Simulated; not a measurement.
`FC([SiH3])Br` + `NBF` → `FBN[SiH3]` + `FCBr`  (ligand exchange at the Si–C bond)

Calculated with an electronic-structure code (gas phase, PBE0-D4/def2-TZVP geometries, no zero-point term in ΔE). CCSD(T)/CBS is the MP2 limit (def2-TZVPP, def2-QZVPP) plus CCSD(T) − MP2 in def2-TZVPP, frozen cores. This one scheme is used for every species. DFT in def2-TZVPP. B3LYP here is the variant with VWN-RPA as its local correlation; programs differ in this. For Br outer-core shells are correlated without core-valence functions, which leaves a few kJ/mol of doubt a bond. Scalar relativity is left out up to krypton. Each species was taken in one conformer, which may not be the lowest.

`FC([SiH3])Br`:

```xyz
8

F     0.885   -1.711    0.161
C     0.214   -0.741   -0.527
Si   -0.368    0.658    0.627
Br    1.398    0.030   -1.875
H    -0.582   -1.217   -1.102
H    -1.243    0.068    1.672
H    -1.131    1.628   -0.193
H     0.826    1.284    1.237
```

`NBF`:

Z-matrix (Å, degrees):
```
N
B 1 1.389
H 1 1.006 2 122.9
H 1 1.004 2 122.4 3 -180.0
F 2 1.337 1 119.2 3 0.0
H 2 1.196 1 121.8 3 -180.0
```

`FBN[SiH3]`:

Z-matrix (Å, degrees):
```
Si
N 1 1.749
H 1 1.483 2 111.0
H 1 1.485 2 106.5 3 119.3
H 1 1.483 2 111.0 3 -121.4
B 2 1.400 1 126.3 3 60.8
H 2 1.008 1 117.2 3 -119.3
F 6 1.338 2 118.2 1 -0.1
H 6 1.196 2 123.2 1 179.9
```

`FCBr`:

Cartesian coordinates in Å:
```
F 0.113 0.963 0.976
C 0.170 0.007 0.023
Br -1.606 -0.446 -0.597
H 0.721 0.378 -0.839
H 0.602 -0.902 0.438
```

**Question.** Is it downhill or uphill in electronic energy at CCSD(T)/CBS, and by how much? (Estimate.)

**Answer.** The program gave: Downhill: ΔE = -0.61 eV.

**Question.** What do these levels give: PBE-D4, PBE0-D4, B3LYP-D4, ωB97X-V, ωB97M-V, PBE0, B3LYP, CCSD(T)/def2-TZVPP, HF/def2-QZVPP, SCS-MP2/def2-QZVPP, HF/CBS(def2), MP2/CBS(def2)? (An estimate is asked.)

**Answer.** The program gave: PBE-D4 -0.51, PBE0-D4 -0.57, B3LYP-D4 -0.60, ωB97X-V -0.61, ωB97M-V -0.60, PBE0 -0.58, B3LYP -0.62, CCSD(T)/def2-TZVPP -0.63, HF/def2-QZVPP -0.80, SCS-MP2/def2-QZVPP -0.67, HF/CBS(def2) -0.80, MP2/CBS(def2) -0.63 eV.

Largest T1 diagnostic among the species: 0.012.

From PBE to PBE0 (25 % exact exchange), in def2-TZVPP and without D4, ΔE moves by −0.06 eV. In def2-TZVPP, CCSD(T) changes the Hartree–Fock value by +0.16 eV (the triples alone add +0.02 eV) and MP2 changes it by +0.14 eV.

Wall-clock times of runs on species here (5 to 9 atoms): PBE-D4/def2-TZVPP single point (4 runs), 0.45 to 1.9 s each on 2 to 4 threads; B3LYP-D4/def2-TZVPP single point (4 runs), 0.6 to 3.8 s each on 2 to 4 threads; wB97X-V/def2-TZVPP single point (4 runs), 1.1 to 6.5 s each on 2 to 4 threads; MP2/def2-QZVPP single point (3 runs), 5.5 to 16 s each on 2 to 4 threads; PBE0-D4/def2-TZVP relaxation (4 runs), 3 to 22 s each on 2 to 4 threads; CCSD(T)/def2-QZVPP single point, 2.8 min on 2 threads. They ran on Arm Neoverse V1 or Intel Xeon 6975P-C (where recorded). Some hosts were shared with other jobs. The program was a development build.
